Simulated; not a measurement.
Values are calculated unless marked as measured or tabulated.
Neutral roentgenium, configuration [Hg] 5f14 6p5 6d10 7s2 (a chosen configuration; the ground configuration is not known). Code: a radial shooting solver on a logarithmic mesh with Libxc functionals. Model: scalar-relativistic Kohn-Sham, XLYP, spin-unpolarised, spherical densities, finite nucleus; Fermi nuclear charge, rms radius 6.05 fm (estimated from 0.836 A^(1/3) + 0.57 fm).

Local quantities along the radius. ELF = 1/(1 + alpha^2) is the electron localisation function; alpha = (tau - tau_W)/tau_unif compares the Pauli kinetic energy density with that of the uniform gas; 4 pi r^2 rho is in e/bohr. tau is taken from the large components.

r (bohr)    ELF    alpha  4 pi r^2 rho
0.00115   1.000  0.02036         73.64
0.001338  0.999  0.02353         84.57
0.001571  0.999  0.02779         97.00
0.001829  0.999  0.03304         109.5
0.002146  0.998  0.04039         123.0
0.002498  0.998  0.04983         135.8
0.002932  0.996  0.06365         148.4
0.003413  0.993  0.08232         159.0
0.004005  0.988   0.1111         167.7
0.004662  0.977   0.1520         173.0
0.005471  0.955   0.2183         174.7
0.00637   0.909   0.3163         172.4
0.007475  0.815   0.4759         166.5
0.008702  0.672   0.6993         158.7
0.01021   0.498    1.004         150.7
0.01189   0.377    1.285         146.3
0.01384   0.334    1.413         147.9
0.01624   0.374    1.294         158.2
0.01891   0.484    1.034         176.0
0.02219   0.624   0.7757         199.7
0.02583   0.721   0.6228         220.2
0.03031   0.755   0.5694         231.7
0.03529   0.717   0.6276         228.1
0.04141   0.590   0.8338         210.9
0.04821   0.428    1.156         191.9
0.05657   0.348    1.369         183.3
0.06586   0.415    1.186         193.8
0.07729   0.580   0.8509         216.8
0.08998   0.685   0.6779         230.8
0.1056    0.668   0.7053         219.5
0.1229    0.515   0.9699         188.3
0.1442    0.349    1.366         160.3
0.1679    0.387    1.259         158.8
0.1971    0.586   0.8408         174.9
0.2294    0.699   0.6566         177.0
0.2692    0.657   0.7227         147.3
0.3134    0.454    1.097         105.1
0.3649    0.292    1.559         77.05
0.4282    0.411    1.196         71.70
0.4985    0.612   0.7959         74.31
0.585     0.646   0.7405         68.48
0.681     0.563   0.8803         54.44
0.7991    0.458    1.089         39.14
0.9303    0.425    1.163         28.74
1.092     0.464    1.074         21.61
1.271     0.506   0.9873         16.64
1.492     0.516   0.9683         12.33
1.736     0.506   0.9883         8.941
2.038     0.490    1.020         6.061
2.372     0.464    1.075         3.925
2.784     0.409    1.202         2.264
3.241     0.321    1.453         1.204
3.803     0.204    1.977        0.5408
4.427     0.101    2.977        0.2184
5.195     0.035    5.267       0.07026
6.048     0.009    10.65       0.01934
7.098     0.001    27.64      0.003748
8.263     0.000    84.84     0.0005897

On this mesh the ELF has minima near r = 0.014, 0.057, 0.14, 0.36, 0.93 bohr, which separate the shells, and maxima near 0.030 (0.76), 0.090 (0.69), 0.23 (0.70), 0.58 (0.65), 1.5 (0.52).

Time and hardware: the calculation behind this took 0.25 s of wall time on one thread (processor not recorded).
